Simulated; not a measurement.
Species: Mc I. Configuration: [Rn] 5f14 6d10 7s1 7p4 (a chosen configuration; the ground configuration is not known).

Method: non-relativistic Kohn-Sham, LDA (Slater exchange, Perdew-Wang correlation), spin-polarised, spherical densities, point nucleus; open shells are filled with parallel spins first (spin-orbit coupling, left out, can overturn this in heavy ions); relativity is left out, which matters for an element this heavy; computed with a radial shooting solver on a logarithmic mesh with Libxc functionals.

Energy parts (hartree):
total: -43576.2474
kinetic: 43566.9020
electron-nucleus: -103203.1285
Hartree: 16672.6239
exchange-correlation: -612.6449

Orbitals (lengths in bohr, moments of r in powers of bohr; <r^-3> diverges for s and p1/2; r(max) is where P^2 peaks):
| orbital | occ. | eigenvalue (hartree) | r(max) | <r^-3> | <r^4> | <r> |
|---|---|---|---|---|---|---|
| 1s up | 1 | -5864.981 | 0.008728 | - | 1.334e-07 | 0.01313 |
| 1s down | 1 | -5864.980 | 0.008728 | - | 1.334e-07 | 0.01313 |
| 2s up | 1 | -1065.118 | 0.04695 | - | 0.00002014 | 0.05453 |
| 2s down | 1 | -1065.117 | 0.04695 | - | 0.00002014 | 0.05453 |
| 2p up | 3 | -1038.146 | 0.03622 | 56400 | 0.00001233 | 0.04586 |
| 2p down | 3 | -1038.145 | 0.03622 | 56400 | 0.00001233 | 0.04586 |
| 3s up | 1 | -290.0014 | 0.1252 | - | 0.0006051 | 0.1335 |
| 3s down | 1 | -290.0008 | 0.1252 | - | 0.0006051 | 0.1335 |
| 3p up | 3 | -276.1014 | 0.1168 | 13370 | 0.0005133 | 0.1259 |
| 3p down | 3 | -276.1008 | 0.1168 | 13370 | 0.0005133 | 0.1259 |
| 3d up | 5 | -250.0228 | 0.09014 | 2491 | 0.0003131 | 0.1082 |
| 3d down | 5 | -250.0222 | 0.09014 | 2491 | 0.0003131 | 0.1082 |
| 4s up | 1 | -83.43314 | 0.2656 | - | 0.01002 | 0.2745 |
| 4s down | 1 | -83.43222 | 0.2656 | - | 0.01002 | 0.2745 |
| 4p up | 3 | -76.51750 | 0.2608 | 3834 | 0.009848 | 0.2711 |
| 4p down | 3 | -76.51656 | 0.2608 | 3834 | 0.009848 | 0.2711 |
| 4d up | 5 | -63.47423 | 0.2466 | 675.0 | 0.009182 | 0.2618 |
| 4d down | 5 | -63.47332 | 0.2466 | 675.0 | 0.009182 | 0.2618 |
| 4f up | 7 | -45.05102 | 0.2010 | 193.7 | 0.007188 | 0.2399 |
| 4f down | 7 | -45.05018 | 0.2010 | 193.7 | 0.007188 | 0.2399 |
| 5s up | 1 | -21.26791 | 0.5158 | - | 0.1370 | 0.5319 |
| 5s down | 1 | -21.26623 | 0.5158 | - | 0.1369 | 0.5318 |
| 5p up | 3 | -18.19021 | 0.5225 | 1110 | 0.1518 | 0.5428 |
| 5p down | 3 | -18.18844 | 0.5225 | 1111 | 0.1517 | 0.5428 |
| 5d up | 5 | -12.55997 | 0.5360 | 176.9 | 0.1921 | 0.5682 |
| 5d down | 5 | -12.55800 | 0.5360 | 176.9 | 0.1920 | 0.5682 |
| 5f up | 7 | -5.25247 | 0.5615 | 39.99 | 0.3342 | 0.6309 |
| 5f down | 7 | -5.25006 | 0.5615 | 40.00 | 0.3340 | 0.6308 |
| 6s up | 1 | -3.89920 | 1.019 | - | 2.394 | 1.086 |
| 6s down | 1 | -3.89428 | 1.019 | - | 2.383 | 1.085 |
| 6p up | 3 | -2.82147 | 1.074 | 237.6 | 3.268 | 1.164 |
| 6p down | 3 | -2.81544 | 1.074 | 238.2 | 3.236 | 1.162 |
| 6d up | 5 | -1.07904 | 1.237 | 27.06 | 8.293 | 1.424 |
| 6d down | 5 | -1.06572 | 1.235 | 27.44 | 7.959 | 1.413 |
| 7s up | 1 | -0.42223 | 2.354 | - | 97.23 | 2.683 |
| 7s down | 0 | -0.37126 | 2.335 | - | 102.7 | 2.697 |
| 7p up | 3 | -0.20643 | 2.756 | 23.00 | 228.9 | 3.257 |
| 7p down | 1 | -0.15913 | 2.776 | 21.49 | 288.3 | 3.389 |

The highest occupied level is 7p down at -4.330 eV. The configuration is held as typed, so some empty levels lie below it. Summed over all electrons, <r^2> = 107.2 bohr^2, which gives a Langevin (diamagnetic) susceptibility term of -84.9 x 10^-6 cm^3/mol. The electron density at the nucleus is 1.105e+06 e/bohr^3. The spin density at the nucleus is 36.86 e/bohr^3 (1s 0.01, 2s 0.02, 3s 0.02, 4s -0.01, 5s -0.03, 6s -0.22, 7s 37.08). The density falls to 0.001 e/bohr^3 at r = 5.16 bohr.

The run behind this took 0.29 s of wall time on one thread (processor not recorded).
